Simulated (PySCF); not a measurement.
Relativistic effects on the NMR shieldings of W(CO)6, C$_{6}$O$_{6}$W

Cartesian coordinates in Å; atom numbers follow the order of the lines, from 1:
```xyz
13

W     0.003   -0.004    0.002
C    -0.016   -0.015    2.074
O    -0.030   -0.021    3.216
C     0.020    0.008   -2.070
O     0.029    0.015   -3.212
C     2.075    0.002    0.020
O     3.217    0.005    0.031
C    -2.069   -0.010   -0.018
O    -3.211   -0.014   -0.031
C     0.002    2.068    0.012
O     0.000    3.210    0.018
C     0.004   -2.077   -0.008
O     0.006   -3.219   -0.012
```

Calculated values (PySCF integrals, density fitting): GIAO shieldings, PBE0/pcSseg-1 (x2c-TZVPall-2c with s functions decontracted on W), gas phase, finite nuclei, structure from PBE0-D3(BJ)/def2-SVP.

Equivalent atoms are averaged.

Isotropic shieldings, SFX2C-1e:
```json
{"atoms": "W1", "σ (ppm)": "4830"}
{"atoms": "O3/O5/O7/O9/O11/O13", "σ (ppm)": "-81.7"}
{"atoms": "C2/C4/C6/C8/C10/C12", "σ (ppm)": "-27.7"}
```

Question: What does spin–orbit coupling add to each value?

Answer: 
```csv
atoms,place against the nearest atom past Zn,spin change,"σ, full (ppm)"
W1,itself,+3538,8368
O3/O5/O7/O9/O11/O13,2 bonds away,-1.1,-82.8
C2/C4/C6/C8/C10/C12,bonded,+9.9,-17.8
```

Spin change: spin–orbit X2C less spin-free X2C; at a heavy nucleus it also holds the spin-dependent field terms, which shield all compounds of the element alike (a few ppm at F already). At C2/C4/C6/C8/C10/C12 (bonded): shielded by 9.9 ppm, so its chemical shift falls against a spin-free estimate.

Question: How much does spin–orbit coupling lower the total energy, and what happens to the HOMO–LUMO gap?

Answer: With screened-nuclear spin–orbit coupling the energy falls by 323.3 eV, nearly all of it in the cores of the heavy atoms; the gap goes from 5.22 to 5.05 eV.

Of two timed runs behind this (inputs of 13 atoms), the shorter needed 3.9 min of wall time and the longer 14 min, on one thread of Intel Xeon Platinum 8488C. The hosts were shared with other jobs, which can slow a run.
